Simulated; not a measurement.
Someone proposes this structure and relaxes it. C3H4Al (charge -1), drawn as [CH2-][Al]1[CH]=[CH]1.

```xyz
8

C      2.1087    -0.2547     0.2309
C     -1.4774     0.7136    -0.0914
C     -1.5862    -0.7153     0.0264
Al     0.1245    -0.1126     0.1416
H      2.5164    -0.3699    -0.7943
H      2.5235     0.6648     0.6927
H     -1.9808     1.6629    -0.2369
H     -2.2285    -1.5889     0.0311
```
Charge -1, spin multiplicity 1.

Calculation: B3LYP (VWN5)-D3(BJ)/def2-TZVPD, restricted.

After 12 energy evaluations the energy has fallen by 32.0 kcal/mol and the intended bonds are there. The end point (C2v): minimum.

Final geometry:
```xyz
8

C      2.1077    -0.0203     0.0520
C     -1.5009     0.6825     0.0947
C     -1.5073    -0.6535    -0.1689
Al     0.2822    -0.0028     0.0073
H      2.7021    -0.9178    -0.1089
H      2.7107     0.8655     0.2428
H     -2.3910     1.3156     0.1954
H     -2.4033    -1.2693    -0.3144
```

Another start of this set ends 13.9 kcal/mol lower at this level (bonds 1 Al–C, 2 Al–H, 2 C–C, 2 C–H; C1). Bonds are judged by distance (1.2 times the sum of covalent radii, 1.32 for bridging hydrogen, 1.5 where pieces are held stiffly; atoms across a flat four-ring of two O, N, S or halogen bridges, and doubly bridged s-block atoms, are not joined).
